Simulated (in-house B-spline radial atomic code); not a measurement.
How numerical settings move a run on At²⁺, [Xe] 4f14 5d10 6s2 6p3. Computed with an all-electron radial atomic-structure program (B-spline basis): Dirac-Hartree-Fock, average of configuration, Fermi nucleus of rms radius 5.53912 fm.

Command:
```bash
python run_scf.py task.json out
```
Settings of the sound reference run:
```
Z                85
electrons        83
configuration    [Xe] 4f14 5d10 6s2 6p3
hamiltonian      dirac
method           hf
spin_polarised   False
nucleus          fermi
rms_radius       5.539119
mass_number      210
atomic_mass      209.9871
speed_of_light   137.036
knot_spacing     0.22
spline_order     8
gauss_points     12
box_radius       22.22
max_iterations   70
damping          0.5
damped_steps     3
diis_vectors     10
tolerance        1e-08
start            Thomas-Fermi
```

Cost of the run: 1.2 s on 1 thread of Intel(R) Xeon(R) 6975P-C, on a shared host.

It converges in 10 iterations to -22908.710172 hartree, with 6p3/2 at -26.1525 eV. The other runs change the listed settings, some to values that make no sense; their results aren't properties of the atom or ion. Radii are in bohr (the nuclear one in fm), a minus after a letter asks for a j subshell, and «unchanged» means within 1e-8 hartree. The run stops when the residual is below 10 × tolerance × max(1, Z/10), or a noise floor if that is larger, and the energy moves by less than 1e-8 × √|E| hartree; so very loose and very tight tolerances often act alike.

```tsv
changed settings	outcome
diis_vectors = 4	converged in 10 iterations, energy unchanged, 6p3/2 level -4.9e-07 eV
spline_order = 6	converged in 10 iterations, energy +3.57e-05 hartree from the reference, 6p3/2 level +3.9e-07 eV
diis_vectors = 20	converged in 10 iterations, energy unchanged
damped_steps = 8	converged in 13 iterations, energy unchanged, 6p3/2 level +3.2e-06 eV
spline_order = 7	converged in 10 iterations, energy +1.22e-06 hartree from the reference
spline_order = 5	converged in 10 iterations, energy +7.17e-04 hartree from the reference, 6p3/2 level +9.1e-06 eV
first_knot = 0.0118, max_iterations = 75, damping = 0.2, tolerance = 0.0001	converged in 7 iterations, energy +1.51e+01 hartree from the reference, 6p3/2 level +3.1e-02 eV
diis_vectors = 0	converged in 21 iterations, energy unchanged, 6p3/2 level -3.7e-06 eV
box_radius = 11.11, max_iterations = 100, damping = 0.2	converged in 9 iterations, energy +5.70e-08 hartree from the reference, 6p3/2 level +9.5e-06 eV (the program warns: 6p3/2 reaches the box edge)
damped_steps = 0	converged in 8 iterations, energy unchanged, 6p3/2 level -5.8e-06 eV
electrons = 84, configuration = [Xe] 4f14 5d10 6s2 6p3 7s-1, max_iterations = 60	stopped with error: j subshells need the Dirac Hamiltonian and l > 0
speed_of_light = 42.50857	stopped with error: Z/c is past the critical charge
box_radius = 2.22, max_iterations = 12, tolerance = 0.001	converged in 8 iterations, energy +9.31e+00 hartree from the reference, 6p3/2 level +6.8e+01 eV (the program warns: 6p3/2 has a positive eigenvalue: unbound, held by the box; 6s1/2 has a positive eigenvalue: unbound, held by the box)
spline_order = 3	converged in 10 iterations, energy +9.17e-01 hartree from the reference, 6p3/2 level +1.0e-02 eV
```

(1) What happens with max_iterations = 60, damped_steps = 30, diis_vectors = 0, tolerance = 1e-10, start = bare nucleus?

(2) What happens with diis_vectors = 2?

(3) What happens with knot_spacing = 0.4, gauss_points = 6, first_knot = 1.18e-06, max_iterations = 50, damped_steps = 8?

(4) What happens with damped_steps = 1?

## Answers

(1) Converged in 32 iterations, energy unchanged, 6p3/2 level +3.1e-06 eV.

(2) Converged in 11 iterations, energy unchanged, 6p3/2 level +1.5e-06 eV.

(3) Converged in 13 iterations, energy +1.86e-02 hartree from the reference, 6p3/2 level -9.5e-06 eV.

(4) Converged in 8 iterations, energy unchanged, 6p3/2 level -6.7e-06 eV.
